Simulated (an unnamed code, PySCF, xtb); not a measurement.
Energy difference 2 R1 + 2 R2 + 3 R3 → 6 P1 + P2, each structure at its B3LYP-D3(BJ)/def2-SVP stationary point, reached from a drawn start (curvature not checked).
P1: H2 (SMILES [H][H]), charge 0, multiplicity 1.
R1: HCl (SMILES Cl), charge 0, multiplicity 1.
R2: NH3 (SMILES N), charge 0, multiplicity 1.
R3, SiH4 (SMILES [SiH4]) (charge 0, multiplicity 1):
```xyz
5

Si     0.00000     0.00000     0.00000
H      0.86055     0.86055     0.86055
H     -0.86055    -0.86055     0.86055
H     -0.86055     0.86055    -0.86055
H      0.86055    -0.86055    -0.86055
```
P2, Cl2H8N2Si3 (SMILES [SiH3]N[Si](Cl)(Cl)N[SiH3]) (charge 0, multiplicity 1):
```xyz
15

Si     0.061    -0.753     1.077
N     -0.862     0.552     0.460
Si    -2.414     0.532    -0.373
N      1.669    -0.615     0.513
Si     2.139     0.207    -0.967
Cl     0.118    -0.858     3.147
Cl    -0.916    -2.464     0.417
H     -0.516     1.479     0.703
H     -3.483    -0.105     0.444
H     -2.320    -0.177    -1.678
H     -2.760     1.963    -0.608
H      2.403    -1.078     1.044
H      3.560    -0.155    -1.231
H      1.284    -0.220    -2.109
H      2.036     1.690    -0.840
```

```csv
level,reaction energy (kcal/mol),"minus MP2/CBS(cc-pV(T+d)Z, cc-pV(Q+d)Z) + ΔCCSD(T)/cc-pV(D+d)Z"
GFN2-xTB,-29.28,46.03
HF/cc-pV(Q+d)Z,-53.80,21.51
SVWN5/def2-TZVPP,-71.56,3.75
PBE-D3(BJ)/def2-TZVPP,-70.47,4.84
PBE-D4/def2-TZVPP,-72.13,3.18
BLYP/def2-TZVPP,-57.85,17.46
r2SCAN-D4/def2-TZVPP,-78.41,-3.10
B3LYP-D3(BJ)/def2-TZVPP,-74.17,1.14
B3LYP-D4/def2-TZVPP,-74.67,0.64
PBE0/def2-TZVPP,-62.42,12.89
MP2/cc-pV(D+d)Z,-65.35,9.96
MP2/cc-pV(T+d)Z,-84.66,-9.35
MP2/cc-pV(Q+d)Z,-86.51,-11.20
"MP2/CBS(cc-pV(T+d)Z, cc-pV(Q+d)Z)",-88.14,-12.83
SCS-MP2/cc-pV(D+d)Z,-58.16,17.15
SCS-MP2/cc-pV(T+d)Z,-76.58,-1.27
SCS-MP2/cc-pV(Q+d)Z,-78.32,-3.01
CCSD/cc-pV(D+d)Z,-48.97,26.34
CCSD(T)/cc-pV(D+d)Z,-52.52,22.79
"MP2/CBS(cc-pV(T+d)Z, cc-pV(Q+d)Z) + ΔCCSD(T)/cc-pV(D+d)Z",-75.31,0.00
```

 The comparison column counts from a level with limits of its own.

P less R. No zero-point or thermal terms. One arrangement of each flexible species, with no search for the lowest.

Cores are frozen in the correlated methods. CBS(a, b) extrapolates the correlation energy as X⁻³ and adds the Hartree–Fock energy of set b.

Run with the unnamed code with Gaussian orbitals; PySCF for the D3/D4 terms; xtb for the GFN methods. Each number belongs to the level named beside it.
